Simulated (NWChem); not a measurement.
```json
[
 {"": "A", "SMILES": "[Cl][Cs]", "formula": "CsCl", "geometry optimised at": "PBE0/def2-SVP"},
 {"": "B", "SMILES": "[OH][Zr]([F])([F])[F]", "formula": "ZrHOF3", "geometry optimised at": "PBE0/def2-SVP"},
 {"": "C", "SMILES": "[OH][Ge]([F])([F])[F]", "formula": "GeHOF3", "geometry optimised at": "PBE0/def2-SVP"},
 {"": "D", "SMILES": "[OH][Cd][Br]", "formula": "CdHOBr", "geometry optimised at": "PBE0/def2-SVP"}
]
```

Question: Rank by static isotropic polarisability, lowest first, as NWChem gives it at CAM-B3LYP/def2-SVPD; def2 core potentials past Kr. Flexible species stand in one conformer each, which need not be the lowest.

Answer: C (31.1 bohr³), B (39.7 bohr³), A (45.7 bohr³), D (55.5 bohr³)
